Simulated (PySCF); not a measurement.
# 31P chemical shifts

PySCF 2.14 calculation with GFN2-xTB structure and PBE0/pcSseg-1 with gauge-including orbitals; no solvent, a single conformation, no relativistic terms, equivalent nuclei averaged.

Shieldings were converted by a linear fit to measured shifts: 31P: δ = 270.09 − 0.828σ (rms 18.1 ppm, 64 shifts vs H3PO4, solution or neat liquid). A few per cent of atoms miss by over 2 rms, more outside the fitted compound classes.

Task: Give the 31P shifts of `C#Cc1pcpc(OC)p1`, `NP1CCSCC1`, `C[Si](C)(C)c1ncccp1`, `C/C=C\P=C(\F)C(C)C`, `CC(C)c1cnc([SiH3])cp1`, `C[Si](C)(C)c1cncpc1`.

Result: 
```tsv
compound	environment	δ (ppm)
[CH:1]#[C:2][c:3]1[p:4][cH:5][p:6][c:7]([O:8][CH3:9])[p:10]1	P4: phosphorus bonded to 2 C, in a 6-membered ring	235.0
[CH:1]#[C:2][c:3]1[p:4][cH:5][p:6][c:7]([O:8][CH3:9])[p:10]1	P6: phosphorus bonded to 2 C, in a 6-membered ring	191.0
[CH:1]#[C:2][c:3]1[p:4][cH:5][p:6][c:7]([O:8][CH3:9])[p:10]1	P10: phosphorus bonded to 2 C, in a 6-membered ring	181.6
NP1CCSCC1	phosphorus bonded to 2 C, N, in a 6-membered ring	1.2
C[Si](C)(C)c1ncccp1	phosphorus bonded to 2 C, in a 6-membered ring	220.0
C/C=C\P=C(\F)C(C)C	phosphorus bonded to 2 C	123.7
CC(C)c1cnc([SiH3])cp1	phosphorus bonded to 2 C, in a 6-membered ring	220.3
C[Si](C)(C)c1cncpc1	phosphorus bonded to 2 C, in a 6-membered ring	183.9
```

Task: Order these by 31P shift, lowest first.
A. C[Si](C)(C)c1ccpcn1
B. CN([SiH2]P)c1ccccc1
C. C=CC/P=C(\F)C(C)C
D. C[Si](C)(C)c1cpccn1
E. N=P1(N)CCOCC1

Result: B (-240.4 ppm, phosphorus bonded to Si, 2 H), E (4.4 ppm, phosphorus bonded to 2 C, 2 N, in a 6-membered ring), C (130.7 ppm, phosphorus bonded to 2 C), A (179.8 ppm, phosphorus bonded to 2 C, in a 6-membered ring), D (221.0 ppm, phosphorus bonded to 2 C, in a 6-membered ring).

Cost: 11 timed runs behind this (PBE0/pcSseg-1 NMR shielding; inputs of 15 to 22 atoms) needed 34 s to 2 min of wall time each (median 63 s), on one thread of various AMD EPYC, Arm Neoverse and Intel Xeon processors (where recorded). Some hosts were shared with other jobs.
